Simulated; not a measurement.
Reactions of CH₇SSbSi (`SC[SiH2][SbH2]`).

Computed with an electronic-structure code on PBE0-D4/def2-TZVP structures; ΔE is electronic, products minus reactants. CBS: MP2 limit from def2 TZ/QZ plus the TZ coupled-cluster correction, frozen cores. This one scheme is used for every species. DFT in def2-TZVPP. Elements past krypton have def2 core potentials. For Ga, Sb, Se outer-core shells are correlated without core-valence functions, which leaves a few kJ/mol of doubt a bond. Scalar relativity is left out up to krypton. Each species was taken in one conformer, which may not be the lowest.

| reaction | CCSD(T)/CBS(def2) (eV) |
| --- | --- |
| `SC[SiH2][SbH2]` + H–F → `F[SiH2]CS` + `[SbH3]` | ? |
| `SC[SiH2][SbH2]` + NH₃ → `N[SiH2][SbH2]` + CH₃SH | -0.39 |
| `SC[SiH2][SbH2]` + `OCF` → `FCOCS` + `[SiH3][SbH2]` | ? |
| `SC[SiH2][SbH2]` + CH₃OH → `CO[SiH2]CS` + `[SbH3]` | -0.57 |
| `SC[SiH2][SbH2]` + `C=N` → `C=N[SiH2][SbH2]` + CH₃SH | -0.39 |
| `SC[SiH2][SbH2]` + H₂Se → `SC[SiH2][SeH]` + `[SbH3]` | -0.22 |
| `SC[SiH2][SbH2]` + `[OH][GaH2]` → `[GaH2][O][SbH2]` + `[SiH3]CS` | 0.38 |
| `SC[SiH2][SbH2]` + `SS` → `SC[SiH2]SS` + `[SbH3]` | ? |
| `SC[SiH2][SbH2]` + BH₃ → `[SbH3]` + `B[SiH2]CS` | 0.65 |
| `SC[SiH2][SbH2]` + SiH₄ → `[SiH3][SiH2]CS` + `[SbH3]` | 0.43 |

(1) Fill in the missing values. (Estimate.)

Largest T1 diagnostic: 0.016, for `[GaH2][O][SbH2]`.

Answers

(1) The program gave: `SC[SiH2][SbH2]` + H–F → `F[SiH2]CS` + `[SbH3]`: -0.96 eV; `SC[SiH2][SbH2]` + `OCF` → `FCOCS` + `[SiH3][SbH2]`: +0.81 eV; `SC[SiH2][SbH2]` + `SS` → `SC[SiH2]SS` + `[SbH3]`: -0.17 eV.

Wall-clock times of runs on species here (2 to 13 atoms): PBE0-D4/def2-TZVPP single point (25 runs), 0.15 to 6 s each; PBE0-D4/def2-TZVP relaxation (25 runs), 0.76 s to 2 min each; PBE0-D4/def2-TZVP vibrational analysis (21 runs), 1.2 s to 3.8 min each; CCSD(T)/def2-TZVPP single point (25 runs), 0.25 s to 10 min each. They ran on 2 to 4 threads of various AMD EPYC, Arm Neoverse and Intel Xeon processors (where recorded). Some hosts were shared, so the times are rough. The program was a development build.
